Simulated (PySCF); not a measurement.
Geometry (Å), atoms numbered from 1 in this order:
```xyz
14

N     1.632   -1.420   -0.288
C     0.281   -1.204   -0.294
C    -0.630   -2.277   -0.226
C    -2.001   -2.064   -0.187
C    -2.522   -0.771   -0.216
C    -1.645    0.308   -0.288
C    -0.271    0.093   -0.327
Br    0.894    1.583   -0.437
H     2.224   -0.651   -0.575
H     1.958   -2.342   -0.536
H    -0.232   -3.295   -0.198
H    -2.672   -2.925   -0.134
H    -3.599   -0.599   -0.186
H    -2.022    1.332   -0.317
```

Rapidly exchanging positions averaged, a single conformation, no relativistic terms, gas phase. Coordinates at the PBE0-D3(BJ)/def2-SVP level; shielding tensors at PBE0/pcSseg-1 (GIAO); PySCF 2.14.0 with density-fitted response routines.

Scale: ¹³C, ¹H against TMS; NH3 for ¹⁵N; ⁷⁹Br against HBr (reference shieldings calculated alike).

| atoms | nucleus | count | Hirshfeld charge | δ (ppm) |
| --- | --- | --- | --- | --- |
| H14 | ¹H | 1 | 0.05 | 7.42 |
| C4 | ¹³C | 1 | -0.05 | 134.1 |
| H12 | ¹H | 1 | 0.05 | 7.14 |
| C5 | ¹³C | 1 | -0.07 | ? |
| C2 | ¹³C | 1 | 0.04 | 149.6 |
| H9/H10 | ¹H | 2 | 0.12 | ? |
| N1 | ¹⁵N | 1 | -0.19 | 79.1 |
| C6 | ¹³C | 1 | -0.06 | 139.1 |
| C3 | ¹³C | 1 | -0.07 | ? |
| H13 | ¹H | 1 | 0.05 | 6.67 |
| Br8 | ⁷⁹Br | 1 | -0.01 | ? |
| H11 | ¹H | 1 | 0.05 | 6.60 |
| C7 | ¹³C | 1 | -0.03 | 121.8 |

Estimate the values marked ?.

## Answers


- C5: 121.7 ppm, aromatic CH
- C3: 117.0 ppm, aromatic CH; resonance donation from the substituent shields this position
- H9/H10: 3.76 ppm, hydrogen on an aniline-type nitrogen; labile proton, position sensitive to the medium
- Br8: 384 ppm, bromine bonded to C

The calculation has no spin–orbit term, so carbons bonded to Br come out too deshielded (the heavy-atom effect is absent). OH and NH positions are those of a molecule without intermolecular hydrogen bonds; in solution they move with solvent, concentration and temperature, and exchange usually removes their couplings. Shifts are as computed. Against solution values, carbons near 30 ppm lie about +2 ppm off and those near 130 ppm about +5 ppm; carbons on Br a further +13 ppm. Of 1211 compounds with measured shifts, 218 miss one by over three times the rms of a fit or turn the order of signals round; such compounds aren't used in these exercises. Experimental scales use liquid or dissolved standards, which lie at an offset from isolated NH3 (liquid NH3: subtract about 20 ppm).

Time and hardware: the PBE0/pcSseg-1 NMR shielding run behind this (14 atoms in its input) took 23 s of wall time on one thread (processor not recorded).
